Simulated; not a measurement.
Input (HF/def2-TZVP):

Input:
```yaml
crystal:
  periodic: [false, false, false]
  atoms:
    - {symbol: Cd, position_ang: [-0.00000000, -0.00000000, -0.99187572]}
    - {symbol: Se, position_ang: [0.00000000, 0.00000000, 1.40029513]}
basis:
  gaussian:
    orbitals: def2-TZVP
hamiltonian:
  xc: {name: HF}
relax: {f_tol: 0.003, max_steps: 100}
```

End of the output:

```
integrals: 0.03 GiB planned
755 factors; integrals over basis functions are off by at most 4.8e-4 eV
mean field: 0.23 GiB planned
mean field evaluation 1: about -69841.1717 eV, gradient 2.3e1 eV
mean field evaluation 2: about -69841.3024 eV, gradient 2.3e1 eV
mean field evaluation 4: about -69843.1772 eV, gradient 1.7e0 eV
mean field evaluation 8: about -69843.1914 eV, gradient 1.9e-1 eV
mean field evaluation 16: about -69838.7937 eV, gradient 1.9e1 eV
mean field -69843.19156067 eV, -2566.6899484392 hartree, gradient 1.6e-5 eV, S^2 0.000000; 0 other end points of the search recorded, 0 dependent functions left out
the calculation of the forces begins
reference -69843.19156067 eV, -2566.6899484392 hartree; 27, 27 occupied and 61, 61 virtual orbitals, 755 factors
relax step   1: F+E_penalty+E_count = -69843.19156067 eV  Δ(F+E_penalty+E_count) = +0.000e0 eV  max|allowed force component| = 1.846e-1 eV/Å  Δτ_max = 0.0000 Å  (57 SCF iters, accepted)
these checks for a lower state are left out or cut short: starts, cluster_reference, orbital_swaps, neighbouring_geometries, increment
integrals: 0.03 GiB planned
755 factors; integrals over basis functions are off by at most 4.9e-4 eV
mean field: 0.23 GiB planned
mean field -69843.19316466 eV, -2566.6900073846 hartree, gradient 3.3e-5 eV, S^2 0.000000; 0 other end points of the search recorded, 0 dependent functions left out
the calculation of the forces begins
reference -69843.19316466 eV, -2566.6900073846 hartree; 27, 27 occupied and 61, 61 virtual orbitals, 755 factors
relax step   2: F+E_penalty+E_count = -69843.19316466 eV  Δ(F+E_penalty+E_count) = -1.604e-3 eV  max|allowed force component| = 1.723e-2 eV/Å  Δτ_max = 0.0098 Å  (51 SCF iters, accepted)
these checks for a lower state are left out or cut short: starts, cluster_reference, orbital_swaps, neighbouring_geometries, increment
integrals: 0.03 GiB planned
755 factors; integrals over basis functions are off by at most 4.9e-4 eV
mean field: 0.23 GiB planned
mean field evaluation 32: about -69843.1835 eV, gradient 1.2e0 eV
mean field -69843.19317973 eV, -2566.6900079383 hartree, gradient 3.4e-5 eV, S^2 0.000000; 0 other end points of the search recorded, 0 dependent functions left out
the calculation of the forces begins
reference -69843.19317973 eV, -2566.6900079383 hartree; 27, 27 occupied and 61, 61 virtual orbitals, 755 factors
relax step   3: F+E_penalty+E_count = -69843.19317973 eV  Δ(F+E_penalty+E_count) = -1.507e-5 eV  max|allowed force component| = 8.622e-5 eV/Å  Δτ_max = 0.0009 Å  (52 SCF iters, accepted)
integrals: 0.03 GiB planned
755 factors; integrals over basis functions are off by at most 4.9e-4 eV
mean field: 0.23 GiB planned
mean field evaluation 64: about -69839.4153 eV, gradient 3.3e0 eV
mean field -69843.19317973 eV, -2566.6900079383 hartree, gradient 3.4e-5 eV, S^2 0.000000; 1 other end points of the search recorded, 0 dependent functions left out
the calculation of the forces begins
reference -69843.19317973 eV, -2566.6900079383 hartree; 27, 27 occupied and 61, 61 virtual orbitals, 755 factors
Total energy: -69843.19317973 eV, -2566.6900079383 hartree
Atom 0 at     0.000000    -0.000000    -1.000782 Å, force    -0.000000     0.000000     0.000086 eV/Å
Atom 1 at    -0.000000     0.000000     1.409202 Å, force     0.000000    -0.000000    -0.000086 eV/Å
Dipole moment:     0.000000     0.000000    -1.525811 e Å
```
